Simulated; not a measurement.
Reading a saddle point

A first-order saddle point of CH₇NSn, singlet, PBE0-D4/def2-TZVP, with one imaginary mode of 1668i cm⁻¹:

```
10
angstrom
Sn -1.0687 -0.0486 0.6415
C 1.2514 -0.0674 -0.0953
N -1.2265 -0.1446 -1.3124
H 0.1966 0.0074 -0.9037
H -1.1708 1.3351 1.6653
H -1.0113 -1.4495 1.6343
H 1.8351 0.6768 -0.6437
H 1.6861 -1.0597 -0.2090
H 1.3769 0.2299 0.9619
H -1.8689 0.5207 -1.7390
```

Computed with an electronic-structure code (basis: def2-TZVPP and def2-QZVPP); correlated methods freeze the cores. Filled d shells of the heavier atoms are correlated. Core potentials replace the inner electrons of the atoms past krypton. The def2 sets are not built for correlating such inner shells, so the correlated values are less sure here. Extrapolation: Hartree–Fock as exp(−7.88 √X), correlation as X^−2.97.

Which contacts change along the imaginary mode, and what lies on either side? (A judgement: the text doesn't fix the answer.)

Computed: The step is CH₇NSn ([CH3][SnH2][NH2]) → SnNH₃ ([NH][SnH2]) + CH₄, with the molecules in contact on both sides. Shortening one way: C2–H4; lengthening the same way: Sn1–C2, N3–H4.
| pair | one side (Å) | saddle (Å) | other side (Å) |
| --- | --- | --- | --- |
| C2–H4 | 3.60 | 1.33 | 1.09 |
| Sn1–C2 | 2.13 | 2.43 | 3.56 |
| N3–H4 | 1.01 | 1.49 | 3.60 |

Which side is lower, and how far does the saddle lie above each? (An estimate is asked for; the value comes from the calculation.)

Computed: The side with Sn1–C2, N3–H4 short is lower by 47.10 kcal/mol; the saddle lies 83.50 kcal/mol above it and 36.40 kcal/mol above the other (CCSD(T) at an estimated basis limit (MP2 extrapolated from triple and quadruple zeta, plus CCSD(T) − MP2 in triple zeta); electronic energies).

T1 diagnostic: at most 0.022. The restricted Hartree–Fock reference is unstable towards an unrestricted one at one or more of these structures.

Labels in which every atom is bracketed show which atoms are joined, not bond orders.

For scale, one of the runs: CCSD(T)/def2-TZVPP, 210 basis functions, launched by `dft run in.yaml --threads 4 --pin off --events-out ev --progress --plain --max-ram 9574MiB`. The run took 85 s on 4 CPU threads of an Arm Neoverse V1 (shared host), with 3.2 GiB of host memory at its peak.
